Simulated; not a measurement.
Md66+, 35 electrons, occupied as [Ar] 3d10 4s2 4p5.

All-electron calculation, scalar-relativistic Kohn-Sham, Slater X-alpha with alpha = 0.812, spin-polarised, spherical densities, point nucleus; open shells are filled with parallel spins first (spin-orbit coupling, left out, can overturn this in heavy ions). Program: a radial shooting solver on a logarithmic mesh with Libxc functionals.

Energy parts (hartree):
part                   energy
total             -31894.9146
kinetic            40293.1771
electron-nucleus  -76807.4284
Hartree             5068.3571
exchange            -449.0204

Orbitals (lengths in bohr, moments of r in powers of bohr):
orbital  occ.  eigenvalue (hartree)      <r>
1s up       1             -5551.685  0.01176
1s down     1             -5551.601  0.01176
2s up       1             -1202.332  0.04928
2s down     1             -1202.279  0.04928
2p up       3             -990.6707  0.04737
2p down     3             -990.6025  0.04737
3s up       1             -419.8503   0.1259
3s down     1             -419.7781   0.1259
3p up       3             -361.5992   0.1317
3p down     3             -361.5189   0.1317
3d up       5             -320.6196   0.1198
3d down     5             -320.5464   0.1197
4s up       1             -202.6368   0.2504
4s down     1             -202.3772   0.2504
4p up       3             -181.0429   0.2655
4p down     2             -180.7798   0.2655

The highest occupied level is 4p down at -4919.3 eV. For comparison, the ionisation energy in NIST's Atomic Spectra Database is 4800 eV (theoretical). In exact Kohn-Sham theory the highest level is minus the ionisation energy, but local and semilocal functionals leave it too shallow, through self-interaction and a potential that decays too fast; potentials with the right tail come closer.

Run time: the run behind this needed 0.27 s (wall time) on one thread (processor not recorded).
